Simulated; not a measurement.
F III, configuration [He] 2s2 2p3.

All-electron calculation, Dirac Kohn-Sham, PW91, spin-unpolarised, spherical densities, point nucleus; open shells fill j = l - 1/2 first. Program: a radial shooting solver on a logarithmic mesh with Libxc functionals.

Energy parts (eV):
| part | energy |
|---|---|
| total | -2658.063 |
| kinetic | 2657.953 |
| electron-nucleus | -6090.842 |
| Hartree | 1023.742 |
| exchange-correlation | -248.917 |

Orbitals (lengths in bohr, moments of r in powers of bohr; r(90%) holds 90 % of the orbital's charge):
| orbital | occ. | eigenvalue (eV) | r(90%) | small-component weight |
|---|---|---|---|---|
| 1s1/2 | 2 | -710.7035 | 0.315 | 9.90e-04 |
| 2s1/2 | 2 | -68.0564 | 1.45 | 1.32e-04 |
| 2p1/2 | 2 | -49.1842 | 1.50 | 1.17e-04 |
| 2p3/2 | 1 | -49.0969 | 1.50 | 1.17e-04 |

The highest occupied level is 2p3/2 at -49.097 eV. For comparison, the ionisation energy in NIST's Atomic Spectra Database is 62.708 eV (semi-empirical). In exact Kohn-Sham theory the highest level is minus the ionisation energy, but local and semilocal functionals leave it too shallow, through self-interaction and a potential that decays too fast; potentials with the right tail come closer. The density falls to 0.001 e/bohr^3 at r = 2.48 bohr.

Beside tabulated values, note that spin-unpolarised runs miss the spin-polarisation part of the exchange energy of open shells.

Time and hardware: the run behind this took 0.05 s on one thread of Arm Neoverse V2. The host was shared with other jobs, which can slow a run.
